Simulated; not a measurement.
Start from `C=N[SiH2]Br` and change one atom or group to get `C=N[SiH2]Cl`.

PBE0-D4/def2-TZVP geometries, multiplicity 1. Each molecule was computed in one conformer, which needn't be the lowest.

Scalar relativity is left out up to krypton.

```tsv
property	`C=N[SiH2]Br`
HOMO energy (B3LYP/def2-TZVPP) / eV	-7.37
HOMO energy (PBE/def2-TZVPP) / eV	-6.17
HOMO energy (ωB97M-V/def2-TZVPP) / eV	-9.92
HOMO–LUMO gap (ωB97M-V/def2-TZVPP) / eV	10.68
LUMO energy (B3LYP/def2-TZVPP) / eV	-1.67
HOMO–LUMO gap (B3LYP/def2-TZVPP) / eV	5.69
```

(1) Give the same properties after the change, and the shifts. (An estimate is asked.)

Results:

(1) The calculation gave: 
```json
{"property": "HOMO energy (B3LYP/def2-TZVPP) / eV", "`C=N[SiH2]Cl`": "-7.36", "shift": "0.01"}
{"property": "HOMO energy (PBE/def2-TZVPP) / eV", "`C=N[SiH2]Cl`": "-6.20", "shift": "-0.03"}
{"property": "HOMO energy (ωB97M-V/def2-TZVPP) / eV", "`C=N[SiH2]Cl`": "-9.90", "shift": "0.02"}
{"property": "HOMO–LUMO gap (ωB97M-V/def2-TZVPP) / eV", "`C=N[SiH2]Cl`": "10.88", "shift": "0.20"}
{"property": "LUMO energy (B3LYP/def2-TZVPP) / eV", "`C=N[SiH2]Cl`": "-1.52", "shift": "0.15"}
{"property": "HOMO–LUMO gap (B3LYP/def2-TZVPP) / eV", "`C=N[SiH2]Cl`": "5.84", "shift": "0.15"}
```

B3LYP here is the variant with VWN-RPA as its local correlation; programs differ in this.

Spin–orbit coupling is left out; it splits and shifts lone-pair levels of the heavy atoms by tenths of an eV.

Positive LUMOs are unbound, so they and the gaps depend on the basis.

Wall-clock times of runs on species here (8 atoms): PBE0-D4/def2-TZVPP single point (2 runs), 1.9 to 3.5 s each; B97M-V/def2-TZVPP single point (2 runs), 7 to 12 s each; wB97M-V/def2-TZVPP single point (2 runs), 7.5 to 14 s each; PBE0-D4/def2-TZVP relaxation (2 runs), 18 to 37 s each; PBE0-D4/def2-TZVP vibrational analysis (2 runs), 72 s to 2 min each. They ran on 2 to 4 threads of Arm Neoverse V1 or Arm Neoverse V2. The hosts were shared, so the times are rough. The program was a development build.
